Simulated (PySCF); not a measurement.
Highest occupied level (eV) of eight silicon and germanium compounds: PBE beside M06-2X, computed with PySCF for isolated molecules in the bases named; differences from unrounded values. The eight are the first of their class met in an unordered collection, after screening for sound electronic states; none was chosen by its value. Each molecule has one DFT geometry for both levels.

```json
[
 {"molecule": "Ge(H)3(OAc) (C2H6GeO2), SMILES [GeH3][O]C(C)=O", "basis": "def2-TZVP", "M06-2X": "-9.71", "PBE": "-6.32", "difference": "3.39"},
 {"molecule": "CH8O2Si3, SMILES C[Si@H]1O[SiH2][Si@@H]1O", "basis": "def2-TZVP", "M06-2X": "-7.80", "PBE": "-5.76", "difference": "2.04"},
 {"molecule": "Si(Cl)2(H)(SeH) (Cl2H2SeSi), SMILES Cl[SiH](Cl)[SeH]", "basis": "def2-TZVP", "M06-2X": "-8.74", "PBE": "-6.43", "difference": "2.30"},
 {"molecule": "Si(H)2(SeH)2 (H4Se2Si), SMILES [SeH][SiH2][SeH]", "basis": "def2-TZVPD", "M06-2X": "-8.12", "PBE": "-5.96", "difference": "2.16"},
 {"molecule": "C2H8FNSi2, SMILES F[C@H]([SiH3])/N=C\\[SiH3]", "basis": "def2-TZVP", "M06-2X": "-8.81", "PBE": "-6.16", "difference": "2.65"},
 {"molecule": "C₄H₁₀Si₂, SMILES CC[SiH2][SiH2]C#C", "basis": "def2-TZVP", "M06-2X": "-8.64", "PBE": "-6.50", "difference": "2.14"},
 {"molecule": "cyclobutylmethylsilane (C5H12Si), SMILES [SiH3]CC1CCC1", "basis": "def2-TZVP", "M06-2X": "-9.13", "PBE": "-6.79", "difference": "2.34"},
 {"molecule": "B(Me)(SiH3)2 (CH9BSi2), SMILES CB([SiH3])[SiH3]", "basis": "def2-TZVP", "M06-2X": "-8.48", "PBE": "-6.32", "difference": "2.16"}
]
```

PBE lies below M06-2X in 0 and above it in 8 of the eight; the mean signed difference is 2.40 and the largest 3.39 eV.
